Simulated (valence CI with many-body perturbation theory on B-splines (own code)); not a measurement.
# Questions on Bh¹⁰²⁺

Computed by configuration interaction combined with many-body perturbation theory (CI+MBPT): three valence electrons over a frozen Dirac-Fock core [He], a basis of 11 s, 11 p, 10 d, 8 f, 5 g, 2 h functions for each j, with the one-electron correlation potential Σ1, the two-electron term Σ2, the three-electron term Σ3, Breit, model QED; selected CI, second order for the rest, scaled by the run's own slope (own B-spline code, finite nucleus).

No measured spectrum was set against this ion. As an estimate, large intervals hold to a few tenths of a per cent, small ones and those within an open d or f shell to about a per cent.

Levels are named by their leading jj configuration (3d3/2^4 stands for four electrons in 3d with j = 3/2), which in mixed levels can hold well under half, so a name can repeat and another be missing.

Rates and lifetimes use the calculated energies. Strong lines usually hold to 10 to 20 %, long lifetimes can be off by a factor of two.

(1) What is the ground level?

(2) Where does the other parity begin?

(3) What is the ionisation energy?

(4) How well does LS coupling describe the low levels?

(5) Among levels below 3106.2 Ry, which E1 lines absorb most strongly from the ground level?

Results:

(1) (2s^2 2p1/2) J=1/2, composition 100 % 2s²2p ²P°, g = 0.540.

(2) At (2s 2p1/2^2) J=1/2, 37.6 Ry.

(3) 46871 eV; NIST lists 46900 ± 500 eV (theoretical).

(4) Among the lowest 20 levels the leading LS term, summed over configurations, holds 77 % on average. For single configurations the figures are 76 % in LS and 99 % in jj coupling. Terms mix most in the J = 1/2 level at 37.6 Ry, where the leading one holds 46 %.

(5) to (2s^2 3d3/2) J=3/2 at 0.04137 nm, f = 0.413; to (2s 2p1/2 2p3/2) J=3/2 at 0.1318 nm, f = 0.362; to (2s 2p1/2 2p3/2) J=1/2 at 0.1318 nm, f = 0.187.

Run time: the run behind this took 99 s of wall time on one thread of Arm Neoverse V1. The host was shared with other jobs, which can slow a run.
